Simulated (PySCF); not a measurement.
Al(H)2(F)(SH2) (AlFH₄S), SMILES S.[AlH2][F] (of its parts, which are bonded in the computed structure), neutral, multiplicity 1. Atoms are numbered in the order given.

```xyz
7

Al     0.6132    -0.9487     0.0000
H      1.3602    -0.9880     1.3906
H      1.3602    -0.9880    -1.3906
F     -0.9712    -1.4956     0.0000
S     -0.0062     1.5555     0.0000
H     -0.9261     1.4406     0.9746
H     -0.9261     1.4406    -0.9746
```

Coordinates come from a B3LYP-D3(BJ)/def2-TZVP optimisation.

Method: PySCF with HF/def2-TZVPD.

Symmetry labels are those of the subgroup Cs that the program uses (full group Cs).

Task: List the valence orbital energies around the gap with their symmetry. (The exact figures need the calculation; the answer reports its results.)

Result: 
| orbital | symmetry | energy (eV) |
|---|---|---|
| HOMO−7 | A' | -17.80 |
| HOMO−6 | A" | -17.58 |
| HOMO−5 | A' | -16.31 |
| HOMO−4 | A" | -16.26 |
| HOMO−3 | A' | -15.58 |
| HOMO−2 | A' | -13.91 |
| HOMO−1 | A' | -12.03 |
| HOMO | A" | -11.30 |
| LUMO | A' | 0.96 |
| LUMO+1 | A" | 1.61 |
| LUMO+2 | A' | 1.64 |
| LUMO+3 | A' | 1.79 |
